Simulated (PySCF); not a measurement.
Here is a job for PySCF.
```python
from pyscf import gto, scf, dft

mol = gto.Mole()
mol.atom = '''
    C     2.37756054   -0.21641952   -0.30834299
    Se    0.82015415    0.55889952    0.56367525
    Se   -0.82015415   -0.55889952   -0.56367525
    C    -2.37756054    0.21641952    0.30834299
    H     3.25672753    0.23884258    0.14375428
    H     2.35814649    0.00575373   -1.37307200
    H     2.39915285   -1.29187213   -0.14610500
    H    -3.25672753   -0.23884258   -0.14375428
    H    -2.39915285    1.29187213    0.14610500
    H    -2.35814649   -0.00575373    1.37307200
'''
mol.basis = '3-21g'
mol.charge = 1
mol.spin = 1
mol.verbose = 4
mol.build()

mf = dft.UKS(mol)
mf.xc = 'r2scan'
mf.kernel()
mf.analyze()
```

Q: What is the computed HOMO energy (R2SCAN/3-21G run with PySCF)?

A: -11.25 eV

Q: Estimate the number of basis functions that R2SCAN/3-21G returns for this input.

A: 74

Q: What is the computed total energy (R2SCAN/3-21G)?

A: -4859.209393 Ha

Q: Estimate the <S^2> that R2SCAN/3-21G returns for this input.

A: 0.751

Q: Predict the nuclear repulsion energy from R2SCAN/3-21G.

A: 546.5913 Eh

These values belong to the state on which the SCF converged, which isn't shown to be the lowest.
